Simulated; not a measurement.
Stretching the Bi1–H2 bond in BiBrH2 (SMILES [Br][BiH2]) (multiplicity 1 held, fragments rigid). Energies count from the point at 1.801 Å.
Geometry at that point (charge 0, multiplicity 1):
```xyz
4

Bi    -0.43377    -0.48630     0.40451
H     -1.89863    -0.15661    -0.59035
H     -0.03489    -1.88035    -0.66402
Br     1.08391     1.21142    -0.92343
```

Restricted levels (R-, RO-) in cc, def2 and unpolarised 6-31G sets keep to the state of the molecule at rest. Active spaces are followed from a long bond inwards. Levels need not reach the same state.

Correlated levels freeze the cores. Filled d and f shells under p-block atoms count as core.

The values were computed with an electronic-structure code (Gaussian basis) for Hartree–Fock, density functionals and correlated methods.  In def2 rows elements past Kr take small-core potentials, without spin–orbit coupling.

R-PBE/def2-TZVPP gives 88.04 kcal/mol for the energy at R = 5.764 Å.

Task: How do the other levels lie against it? Give each less PBE: R-r2SCAN/def2-TZVPP, R-wB97X-V/def2-TZVPP, R-MP2/def2-TZVPP, R-CCSD(T)/def2-TZVPP, SC-NEVPT2 on CASSCF(2,2)/def2-TZVPP, FIC-MRCISD+Q on CASSCF(2,2)/def2-TZVPP.

Result: R-r2SCAN/def2-TZVPP 7.96; R-wB97X-V/def2-TZVPP 45.29; R-MP2/def2-TZVPP -11.89; R-CCSD(T)/def2-TZVPP -39.90; SC-NEVPT2 on CASSCF(2,2)/def2-TZVPP -30.24; FIC-MRCISD+Q on CASSCF(2,2)/def2-TZVPP -27.38 kcal/mol. 2 of 6 lie above PBE; the widest gap is to R-wB97X-V/def2-TZVPP. R-CCSD(T) falls below both multireference levels here: on a closed-shell reference it breaks down near dissociation, where its curve tends to turn over, so its value is a failure of the method and not the bond's true energy.

Doubts at one or more of the structures used: a restricted determinant that unrestricted orbitals would lower (R-PBE/def2-TZVPP, R-r2SCAN/def2-TZVPP, R-wB97X-V/def2-TZVPP, R-MP2/def2-TZVPP, R-CCSD(T)/def2-TZVPP); other coupled-cluster roots lie near (R-CCSD(T)/def2-TZVPP); T1 above 0.05 (R-CCSD(T)/def2-TZVPP).

The program is a quantum-chemistry and plane-wave code.
